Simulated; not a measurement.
Consider the substitution at a C–N bond: `NCNCN` + `[OH][SbH2]` → `NC[O][SbH2]` + `NCN`.

Isolated molecules relaxed with PBE0-D4/def2-TZVP; ΔE leaves out vibrations. CBS: MP2 limit from def2 TZ/QZ plus the TZ coupled-cluster correction, frozen cores. Functionals use def2-TZVPP. Elements past krypton have def2 core potentials. For Sb outer-core shells are correlated without core-valence functions, which leaves a few kJ/mol of doubt a bond. One conformer a species, not always the lowest.

```tsv
level	ΔE (eV)
CAM-B3LYP	0.02
SCS-MP2/def2-QZVPP	0.03
```

**Question.** What does CCSD(T)/CBS give? (An estimate is asked.)

**Answer.** The calculation gave: +0.02 eV. The listed levels differ from it by 0.00, 0.01 eV.

Largest T1 diagnostic among the species: 0.014.

At CCSD(T), def2-SVP lies −0.08 eV from the extrapolated value and def2-TZVPP +0.00 eV. Leaving LDA and LC-ωPBE aside and taking each functional with its dispersion term where it has one, the values, not all of them listed here, spread over 0.08 eV, from BLYP-D4 to PBE-QIDH.

CCSD(T)/CBS has its own doubt, a few kJ/mol and more with outer-core shells, so smaller differences from it don't rank the levels.

Wall-clock times of runs on species here (5 to 14 atoms): BLYP-D4/def2-TZVPP single point (4 runs), 1 to 2.3 s each; CCSD(T)/def2-TZVPP single point (4 runs), 12 s to 4.9 min each. They ran on 2 to 4 threads of Arm Neoverse V1 (where recorded). Some hosts were shared with other jobs. The program was a development build.
